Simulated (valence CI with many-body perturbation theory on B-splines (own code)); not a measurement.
## E1 line list for Og CVI

Calculated by valence CI with perturbative core correlation (CI+MBPT): three valence electrons over a frozen Dirac-Fock core [Ne], a basis of 11 s, 11 p, 10 d, 8 f, 5 g, 2 h functions for each j, with the one-electron correlation potential Σ1 (screened to all orders), the two-electron term Σ2, the three-electron term Σ3, Breit, model QED; selected single and double excitations, second order for the rest, scaled by the run's own slope (own B-spline code, finite nucleus).

The last digits are not significant, and no measured levels were compared; by estimate large intervals hold to a few tenths of a per cent, small ones and those within an open d or f shell to about a per cent. The start configuration was taken from a lighter ion of the sequence.

Lines 151 to 200 of 545 in falling wavelength, among levels below 15080 eV, chosen from the strongest by gf and those to the six lowest levels. Wavelengths and rates use the calculated energies. Electric multipoles are in the length gauge, E1 and E2 with the static RPA response of the core. Weak lines are less certain than strong ones. Lines between different terms over intervals too small for the method are left out, as are lines whose strength nearly cancels. The highest levels of a list are the least certain.

Levels are named by their leading jj configuration (3d3/2^4 stands for four electrons in 3d with j = 3/2), which in mixed levels can hold well under half, so a name can repeat and another be missing. Letters in brackets count levels of one name in rising energy.

```csv
λ vac (Å),Upper,Lower,A (s⁻¹),log gf,Branch %
2.826,(3s 3p1/2 3p3/2) J=3/2 [a],(3s^2 3p1/2) J=1/2,3.87e+12,-1.73,93.2
2.824,(3s 3p3/2 3d3/2) J=5/2 [a],(3s^2 3d3/2) J=3/2,1.96e+13,-0.85,4.5
2.821,(3p3/2 3d3/2 3d5/2) J=3/2 [a],(3s 3d3/2 3d5/2) J=3/2 [b],6.18e+13,-0.53,12.1
2.821,(3p3/2 3d3/2 3d5/2) J=5/2 [b],(3s 3d3/2 3d5/2) J=3/2 [b],3.09e+13,-0.66,6.1
2.819,(3p3/2^2 3d3/2) J=1/2,(3s 3p3/2 3d3/2) J=1/2 [b],1.66e+14,-0.40,21.0
2.818,(3p1/2 3p3/2 3d5/2) J=7/2 [a],(3s 3p1/2 3d5/2) J=5/2 [b],1.61e+13,-0.81,7.0
2.818,(3s 3p3/2 3d5/2) J=5/2 [a],(3s^2 3d5/2) J=5/2,4.94e+13,-0.45,89.6
2.817,(3p3/2^2 3d5/2) J=1/2,(3s 3p3/2 3d5/2) J=3/2 [b],1.37e+14,-0.49,24.2
2.812,(3p3/2 3d3/2 3d5/2) J=5/2 [a],(3s 3d3/2 3d5/2) J=5/2 [b],1.45e+14,0.01,28.9
2.812,(3s 3p3/2^2) J=5/2,(3s^2 3p3/2) J=3/2,9.27e+13,-0.18,98.8
2.811,(3p3/2^2 3d5/2) J=7/2,(3s 3p3/2 3d5/2) J=7/2 [b],7.95e+13,-0.12,14.3
2.811,(3s 3p1/2 4f7/2) J=7/2 [b],(3s 3p3/2 3d3/2) J=5/2 [b],1.45e+13,-0.86,0.8
2.811,(3p3/2^2 3d5/2) J=9/2,(3s 3p3/2 3d5/2) J=7/2 [b],2.85e+14,0.53,52.0
2.810,(3p3/2^2 3d3/2) J=7/2,(3s 3p3/2 3d3/2) J=5/2 [b],4.43e+14,0.62,55.1
2.809,(3p3/2^2 3d3/2) J=3/2 [a],(3s 3p3/2 3d3/2) J=3/2 [b],9.12e+13,-0.37,11.6
2.808,(3p1/2 3p3/2^2) J=3/2,(3s 3p1/2 3p3/2) J=1/2,1.61e+14,-0.12,39.7
2.808,(3p1/2 3p3/2 3d5/2) J=3/2 [a],(3s 3p1/2 3d5/2) J=3/2,1.20e+14,-0.25,63.8
2.808,(3p3/2 3d3/2 3d5/2) J=9/2 [a],(3s 3d3/2 3d5/2) J=7/2 [a],1.96e+14,0.37,40.1
2.806,(3p3/2 3d3/2 3d5/2) J=7/2 [b],(3s 3d3/2 3d5/2) J=7/2 [b],1.39e+14,0.12,28.3
2.806,(3p3/2 3d3/2 3d5/2) J=11/2,(3s 3d3/2 3d5/2) J=9/2,4.03e+14,0.76,85.8
2.806,(3p3/2 3d3/2 3d5/2) J=7/2 [b],(3s 3d3/2 3d5/2) J=5/2 [b],1.71e+14,0.21,34.8
2.805,(3p1/2 3p3/2 3d5/2) J=7/2 [a],(3s 3p1/2 3d5/2) J=7/2,1.81e+13,-0.77,7.9
2.804,(3p3/2 3d3/2^2) J=7/2,(3s 3d3/2^2) J=5/2,4.77e+14,0.65,67.4
2.803,(3p3/2 3d3/2^2) J=5/2,(3s 3d3/2^2) J=5/2,8.46e+13,-0.22,11.8
2.802,(3s 3p3/2 3d5/2) J=3/2 [a],(3s^2 3d5/2) J=5/2,3.17e+13,-0.83,80.5
2.802,(3p1/2 3p3/2 3d5/2) J=5/2 [a],(3s 3p1/2 3d5/2) J=5/2 [b],9.67e+13,-0.17,68.2
2.802,(3p1/2 3p3/2^2) J=5/2,(3s 3p1/2 3p3/2) J=3/2 [b],1.01e+14,-0.15,59.4
2.802,(3p3/2 3d3/2 3d5/2) J=5/2 [c],(3s 3d3/2 3d5/2) J=3/2 [b],1.00e+14,-0.15,19.8
2.801,(3p3/2^2 3d3/2) J=5/2,(3s 3p3/2 3d3/2) J=3/2 [b],2.85e+14,0.30,35.2
2.800,(3p1/2 3p3/2 3d5/2) J=9/2,(3s 3p1/2 3d5/2) J=7/2,1.11e+14,0.11,99.3
2.800,(3p1/2 3p3/2 3d3/2) J=5/2 [b],(3s 3p1/2 3d3/2) J=3/2 [b],1.90e+14,0.13,47.6
2.800,(3p1/2 3p3/2 3d3/2) J=5/2 [a],(3s 3p1/2 3d3/2) J=5/2,5.50e+13,-0.41,34.7
2.797,(3p3/2 3d3/2 3d5/2) J=7/2 [b],(3s 3d3/2 3d5/2) J=9/2,4.75e+13,-0.35,9.7
2.796,(3p3/2 3d3/2 3d5/2) J=3/2 [b],(3s 3d3/2 3d5/2) J=3/2 [b],7.47e+13,-0.46,14.5
2.796,(3p3/2 3d3/2 3d5/2) J=7/2 [a],(3s 3d3/2 3d5/2) J=5/2 [a],1.60e+14,0.18,31.9
2.796,(3p3/2^2 3d5/2) J=5/2 [a],(3s 3p3/2 3d5/2) J=3/2 [b],2.29e+14,0.21,41.2
2.795,(3p3/2^2 3d3/2) J=3/2 [b],(3s 3p3/2 3d3/2) J=1/2 [b],2.91e+14,0.13,37.9
2.795,(3s 3p1/2 3d3/2) J=3/2 [a],(3s 3p1/2^2) J=1/2,8.48e+12,-1.40,98.9
2.794,(3p3/2 3d3/2 3d5/2) J=3/2 [c],(3s 3d3/2 3d5/2) J=1/2,1.48e+14,-0.16,29.4
2.794,(3p1/2 3p3/2^2) J=3/2,(3s 3p1/2 3p3/2) J=3/2 [b],3.41e+13,-0.80,8.4
2.793,(3p3/2 3d3/2^2) J=3/2 [b],(3s 3d3/2^2) J=1/2,3.61e+14,0.23,49.5
2.792,(3p3/2 3d3/2 3d5/2) J=7/2 [c],(3s 3d3/2 3d5/2) J=5/2 [b],1.03e+14,-0.02,20.6
2.792,(3p3/2 3d3/2^2) J=3/2 [a],(3s 3d3/2^2) J=3/2,5.04e+13,-0.63,6.9
2.791,(3p3/2 3d3/2 3d5/2) J=5/2 [c],(3s 3d3/2 3d5/2) J=5/2 [b],5.00e+13,-0.46,9.9
2.790,(3p1/2 3p3/2 3d5/2) J=7/2 [b],(3s 3p1/2 3d5/2) J=5/2 [b],2.18e+13,-0.69,21.0
2.790,(3p3/2 3d3/2 3d5/2) J=5/2 [a],(3s 3d3/2 3d5/2) J=3/2 [a],7.58e+13,-0.28,15.0
2.790,(3p1/2 3p3/2 3d3/2) J=3/2 [a],(3s 3p1/2 3d3/2) J=5/2,6.52e+13,-0.52,26.3
2.789,(3p1/2 3p3/2 3d5/2) J=5/2 [b],(3s 3p1/2 3d5/2) J=3/2,6.40e+13,-0.35,27.5
2.789,(3p3/2^2 3d5/2) J=3/2,(3s 3p3/2 3d5/2) J=5/2 [b],1.77e+14,-0.08,31.2
2.789,(3p1/2 3p3/2 3d5/2) J=5/2 [a],(3s 3p1/2 3d5/2) J=7/2,2.91e+13,-0.69,20.6
```

Time and hardware: a run of the calculation behind this took 80 s on one thread of Arm Neoverse V1. The host was shared with other jobs, which can slow a run.
